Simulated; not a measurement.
Fr39+, 48 electrons, occupied as [Kr] 4d10 4f2.

All-electron calculation, Dirac Kohn-Sham, LDA (Slater exchange, Perdew-Wang correlation), spin-unpolarised, spherical densities, finite nucleus; open shells fill j = l - 1/2 first; Fermi nuclear charge, rms radius 5.6951 fm. Program: a radial shooting solver on a logarithmic mesh with Libxc functionals.

Energy parts (hartree):
part                       energy
total                 -23417.1376
kinetic                28030.9892
electron-nucleus      -56894.6033
Hartree                 5800.3417
exchange-correlation    -353.8653

Orbitals (lengths in bohr, moments of r in powers of bohr; <r^-3> diverges for s and p1/2; r(90%) holds 90 % of the orbital's charge):
| orbital | occ. | eigenvalue (hartree) | <r^2> | <r^-3> | r(90%) | <r^4> |
|---|---|---|---|---|---|---|
| 1s1/2 | 2 | -3771.534 | 0.0003062 | - | 0.0273 | 2.633e-07 |
| 2s1/2 | 2 | -737.6103 | 0.004552 | - | 0.0969 | 0.00003673 |
| 2p1/2 | 2 | -712.7653 | 0.003167 | - | 0.0843 | 0.00002129 |
| 2p3/2 | 4 | -606.0005 | 0.004340 | 28850 | 0.0970 | 0.00003697 |
| 3s1/2 | 2 | -225.8304 | 0.02915 | - | 0.235 | 0.001282 |
| 3p1/2 | 2 | -214.5423 | 0.02629 | - | 0.226 | 0.001095 |
| 3p3/2 | 4 | -190.0427 | 0.03229 | 7081 | 0.249 | 0.001621 |
| 3d3/2 | 4 | -171.7002 | 0.02438 | 1249 | 0.224 | 0.001036 |
| 3d5/2 | 6 | -166.5876 | 0.02598 | 992.0 | 0.230 | 0.001161 |
| 4s1/2 | 2 | -93.62377 | 0.1242 | - | 0.472 | 0.02168 |
| 4p1/2 | 2 | -88.61285 | 0.1226 | - | 0.473 | 0.02154 |
| 4p3/2 | 4 | -81.35085 | 0.1440 | 2152 | 0.511 | 0.02941 |
| 4d3/2 | 4 | -73.31284 | 0.1378 | 369.0 | 0.508 | 0.02811 |
| 4d5/2 | 6 | -71.84704 | 0.1439 | 288.9 | 0.518 | 0.03052 |
| 4f5/2 | 2 | -61.97471 | 0.1219 | 75.62 | 0.490 | 0.02373 |
| 4f7/2 | 0 | -61.55218 | 0.1243 | 71.79 | 0.494 | 0.02457 |

The highest occupied level is 4f5/2 at -1686.4 eV. For comparison, the ionisation energy in NIST's Atomic Spectra Database is 1740 eV (theoretical). In exact Kohn-Sham theory the highest level is minus the ionisation energy, but local and semilocal functionals leave it too shallow, through self-interaction and a potential that decays too fast; potentials with the right tail come closer. The electron density at the nucleus is 4.066e+06 e/bohr^3.

Beside tabulated values, note that spin-unpolarised runs miss the spin-polarisation part of the exchange energy of open shells.

The calculation behind this took 0.11 s of wall time on one thread (processor not recorded).
